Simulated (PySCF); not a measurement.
# Magnetic susceptibility: `CCO[SiH2][SiH3]`, C₂H₁₀OSi₂

Geometry:
| atom | x (Å) | y (Å) | z (Å) |
| --- | --- | --- | --- |
| C1 | -2.353 | 1.014 | -0.128 |
| C2 | -1.588 | -0.278 | 0.114 |
| O3 | -0.215 | -0.036 | 0.017 |
| Si4 | 1.010 | -1.085 | 0.188 |
| Si5 | 2.814 | 0.285 | -0.162 |
| H6 | -3.422 | 0.836 | -0.051 |
| H7 | -2.060 | 1.759 | 0.607 |
| H8 | -2.125 | 1.398 | -1.119 |
| H9 | -1.817 | -0.676 | 1.111 |
| H10 | -1.877 | -1.036 | -0.624 |
| H11 | 0.841 | -2.205 | -0.756 |
| H12 | 0.924 | -1.738 | 1.508 |
| H13 | 2.959 | 1.381 | 0.802 |
| H14 | 4.034 | -0.522 | -0.042 |
| H15 | 2.871 | 0.910 | -1.487 |

Theory: GIAO B3LYP/pcSseg-1 magnetisability, rotational g tensor and spin-rotation constants, non-relativistic, gas phase in PySCF 2.14.0. Geometry: GFN2-xTB.

How diamagnetic is it, and how anisotropic?

Isotropic -1117 × 10⁻³⁰ J/T², or -67.3 × 10⁻⁶ cm³/mol; principal values -1212, -1080, -1059 × 10⁻³⁰ J/T², anisotropy 144 × 10⁻³⁰ J/T² (root of half the summed squared differences of the principal values). The susceptibility is in cgs units.

Split it along the inertial axes a, b, c into diamagnetic and paramagnetic parts about the centre of mass, with the quadrupole moment.


```csv
axis,χ (10⁻⁶ cm³/mol),diamagnetic (10⁻⁶ cm³/mol),paramagnetic (10⁻⁶ cm³/mol),summed x² of all electrons (Å²),quadrupole Θ (D Å)
a,-71.8,-300.3,228.5,233.7,+2.56
b,-66.2,-1071.9,1005.7,51.9,-1.93
c,-63.8,-1211.7,1147.9,18.9,-0.64
```
Anisotropies 2χaa − χbb − χcc = -13.7 and 2χbb − χaa − χcc = +3.2 × 10⁻⁶ cm³/mol. Θ is traceless in Buckingham's convention.

And the rotational g tensor?


```tsv
axis	rotational constant (GHz)	g	nuclear part	electronic part
a	6.8999	-0.0551	0.6856	-0.7407
b	1.2916	-0.0121	0.5981	-0.6102
c	1.1298	-0.0123	0.5970	-0.6093
```
Asymmetric top; isotopes 12C, 1H, 16O, 28Si; no vibrational averaging.

Run time: the PySCF run behind this (15 atoms in its input) took 17 s of wall time on one thread of Intel Xeon Platinum 8375C, with a peak memory of 0.74 GiB. The host was shared with other jobs.
